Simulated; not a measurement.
The numbers below are computed, except where a source is named.
Pa+, 90 electrons, occupied as [Rn] 5f2 7s2.

Code: a radial shooting solver on a logarithmic mesh with Libxc functionals. Model: Dirac Kohn-Sham, Slater X-alpha with alpha = 0.69, spin-unpolarised, spherical densities, point nucleus; open shells are shared between the two j in proportion to 2j + 1.

Energy parts (eV):
total: -742707.87
kinetic: 906085.80
electron-nucleus: -1913365.62
Hartree: 277121.12
exchange: -12549.17

Orbitals (lengths in bohr, moments of r in powers of bohr):
| orbital | occ. | eigenvalue (eV) | <r^2> | small-component weight |
|---|---|---|---|---|
| 1s1/2 | 2 | -112751.3 | 0.0002698 | 1.24e-01 |
| 2s1/2 | 2 | -20980.17 | 0.003983 | 2.92e-02 |
| 2p1/2 | 2 | -20226.03 | 0.002751 | 2.94e-02 |
| 2p3/2 | 4 | -16599.56 | 0.003918 | 2.49e-02 |
| 3s1/2 | 2 | -5280.560 | 0.02577 | 1.00e-02 |
| 3p1/2 | 2 | -4937.784 | 0.02317 | 9.97e-03 |
| 3p3/2 | 4 | -4104.579 | 0.02932 | 8.66e-03 |
| 3d3/2 | 4 | -3559.071 | 0.02202 | 8.56e-03 |
| 3d5/2 | 6 | -3388.966 | 0.02366 | 8.23e-03 |
| 4s1/2 | 2 | -1339.261 | 0.1199 | 3.62e-03 |
| 4p1/2 | 2 | -1185.474 | 0.1198 | 3.52e-03 |
| 4p3/2 | 4 | -969.1701 | 0.1478 | 3.01e-03 |
| 4d3/2 | 4 | -723.4002 | 0.1476 | 2.80e-03 |
| 4d5/2 | 6 | -683.4977 | 0.1566 | 2.68e-03 |
| 4f5/2 | 6 | -360.3895 | 0.1516 | 2.34e-03 |
| 4f7/2 | 8 | -350.0936 | 0.1561 | 2.29e-03 |
| 5s1/2 | 2 | -299.9359 | 0.5200 | 1.15e-03 |
| 5p1/2 | 2 | -240.7071 | 0.5674 | 1.06e-03 |
| 5p3/2 | 4 | -190.0305 | 0.7018 | 8.85e-04 |
| 5d3/2 | 4 | -103.5362 | 0.9022 | 6.95e-04 |
| 5d5/2 | 6 | -96.0766 | 0.9613 | 6.57e-04 |
| 5f5/2 | 0.857143 | -8.9860 | 2.957 | 2.67e-04 |
| 5f7/2 | 1.14286 | -8.2632 | 3.167 | 2.54e-04 |
| 6s1/2 | 2 | -51.9597 | 2.538 | 2.79e-04 |
| 6p1/2 | 2 | -34.9546 | 3.200 | 2.22e-04 |
| 6p3/2 | 4 | -26.6095 | 4.153 | 1.72e-04 |
| 7s1/2 | 2 | -9.1342 | 15.98 | 4.48e-05 |

The highest occupied level is 5f7/2 at -8.263 eV. Summed over all electrons, <r^2> = 85.79 bohr^2, which gives a Langevin (diamagnetic) susceptibility term of -67.9 x 10^-6 cm^3/mol. For comparison, the ionisation energy in NIST's Atomic Spectra Database is 11.9 eV (semi-empirical). In exact Kohn-Sham theory the highest level is minus the ionisation energy, but local and semilocal functionals leave it too shallow, through self-interaction and a potential that decays too fast; potentials with the right tail come closer.

Beside tabulated values, note that spin-unpolarised runs miss the spin-polarisation part of the exchange energy of open shells.

Time and hardware: the calculation behind this took 0.23 s on one thread (processor not recorded).
